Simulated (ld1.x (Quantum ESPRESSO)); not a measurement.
## Pseudopotential generation for K (Z = 19): ultrasoft, PBE, scalar-relativistic.

The input file (ld1.x (Quantum ESPRESSO) 7.5):

```
&input
   title='K', zed=19., rel=1, dft='PBE', iswitch=3,
   config='[Ar] 3d-2 4s0.75 4p0.25',
   nld=3, rlderiv=5.10, eminld=-2.0, emaxld=5.0, deld=0.02
 /
 &inputp
   pseudotype=3, tm=.true., lloc=-1, rcloc=3.25,
   nlcc=.true., new_core_ps=.true., rcore=3.95,
   which_augfun='PSQ', rmatch_augfun=2.90,
   file_pseudopw='K.UPF', file_wfcaegen='ae.wfc', file_wfcncgen='nc.wfc', file_beta='beta', file_chi='chi', file_wfcusgen='us.wfc'
 /
5
4S  1  0   0.75   0.00  3.95  4.55  0.0
4S  1  0   0.00   2.35  3.95  4.55  0.0
4P  2  1   0.25   0.00  3.65  4.20  0.0
4P  2  1   0.00   4.70  3.65  4.20  0.0
3D  3  2  -2.00   0.05  4.05  4.70  0.0
 &test
   configts(1)='4s0.75 4p0.25'
 /
```

Command:

```bash
ld1.x < K.in > K.out
```

Resulting log (shortened: banner, matrices, multipoles, cross overlaps and the repeated all-electron block are left out):

```
[... start of the log left out ...]
      Matching radius rcloc =   3.2500

      Local pseudo, rcloc= 3.256 Estimated cut-off energy=     2.33 Ry

      Computing core charge for nlcc:

       r > 3.98 : true rho core
      Core charge pseudized with two Bessel functions
      Integrated core pseudo-charge :   0.85
      Wfc-us  4S rcutus= 4.507  Estimated cut-off energy=     6.13 Ry
      Wfc-us  4S rcutus= 4.507  Estimated cut-off energy=     3.29 Ry
      Wfc-us  4P rcutus= 4.181  Estimated cut-off energy=     4.05 Ry
      Wfc-us  4P rcutus= 4.181  Estimated cut-off energy=     7.46 Ry
      Wfc-us  3D rcutus= 4.738  Estimated cut-off energy=     4.97 Ry

      Problem with multipole  3  1:  4  1 l3=  2      0.0000525

     Q pseudized with Bessel functions
     Expected ecutrho=      56.9397 due to l1=  1   l2=  1

       Warning: n=1, l=0 expected 0 nodes, found 1
       Setting wfc to zero for this iteration
       (This warning will only be printed once per wavefunction)

       Zero norm: self consistency problem; state:  1 (l=  0, j=0.0)

     ------------------- End of pseudopotential generation -------------------

     Computing logarithmic derivative in   5.07502

 %%%%%%%%%%%%%%%%%%%%%%%%%%%%%%%%%%%%%%%%%%%%%%%%%%%%%%%%%%%%%%%%%%%%%%%%%%%%%%
     Error in routine chargeps (1):
     negative rho
 %%%%%%%%%%%%%%%%%%%%%%%%%%%%%%%%%%%%%%%%%%%%%%%%%%%%%%%%%%%%%%%%%%%%%%%%%%%%%%

     stopping ...
```

The run stopped because the pseudo-density turned negative during the self-consistent test, most likely because a state had been found with a wrong node count and its wave set to zero before.

The run took about 0.32 s on one core of a shared server CPU.
